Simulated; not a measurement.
Reactions of `FB(F)Br`.

Calculated with an electronic-structure code (gas phase, PBE0-D4/def2-TZVP geometries, no zero-point term in ΔE). CBS: MP2 limit from def2 TZ/QZ plus the TZ coupled-cluster correction, frozen cores. This one scheme is used for every species, atoms too. Functionals use def2-TZVPP. B3LYP here is the variant with VWN-RPA as its local correlation; programs differ in this. No spin–orbit coupling; open shells (•) take unrestricted orbitals. Spin–orbit coupling would lower the free atoms: a little for B, F; clearly for Br. Elements past krypton have def2 core potentials. Bonds to Br, Sb are less sure, by a few kJ/mol each and by 10 to 20 or more in all where they break to atoms, as the def2 sets lack core-valence functions. Scalar relativity is left out up to krypton. Each species was taken in one conformer, which may not be the lowest.

```csv
reaction,CCSD(T)/CBS(def2) (eV)
`FB(F)Br` + H₂O → `OB(F)Br` + H–F,0.02
`FB(F)Br` + `[CH3][SbH2]` → `FB(F)[CH2][SbH2]` + HBr,0.36
`FB(F)Br` + `C=N` → `C=NB(F)Br` + H–F,0.64
`FB(F)Br` + CH₃OH → `COB(F)Br` + H–F,?
`FB(F)Br` → B• + Br• + 2 F•,17.55
`FB(F)Br` → `F[B]F`• + Br•,4.77
`FB(F)Br` + NH₃ → `NB(F)Br` + H–F,?
`FB(F)Br` + `N[SiH3]` → `FB(F)N[SiH3]` + HBr,?
`FB(F)Br` + ethylene → `C=CB(F)F` + HBr,0.41
`FB(F)Br` + HBr → `FB(Br)Br` + H–F,0.69
```

Task: Fill in the missing values. (An estimate is asked.)

Result: Computed: `FB(F)Br` + CH₃OH → `COB(F)Br` + H–F: -0.06 eV; `FB(F)Br` + NH₃ → `NB(F)Br` + H–F: +0.15 eV; `FB(F)Br` + `N[SiH3]` → `FB(F)N[SiH3]` + HBr: -0.53 eV.

Largest T1 diagnostic: 0.015, for `F[B]F`•.

Wall times of runs on species here (2 to 9 atoms): PBE0-D4/def2-TZVPP single point (19 runs), 0.15 to 3.4 s each; CCSD(T)/def2-TZVPP single point (19 runs), 0.25 s to 3.3 min each; PBE0-D4/def2-TZVP relaxation (19 runs), 0.76 to 61 s each; PBE0-D4/def2-TZVP vibrational analysis (19 runs), 0.8 s to 2.3 min each. They ran on 2 to 4 threads of various AMD EPYC, Arm Neoverse and Intel Xeon processors (where recorded). Some hosts were shared, and the program was a development build.
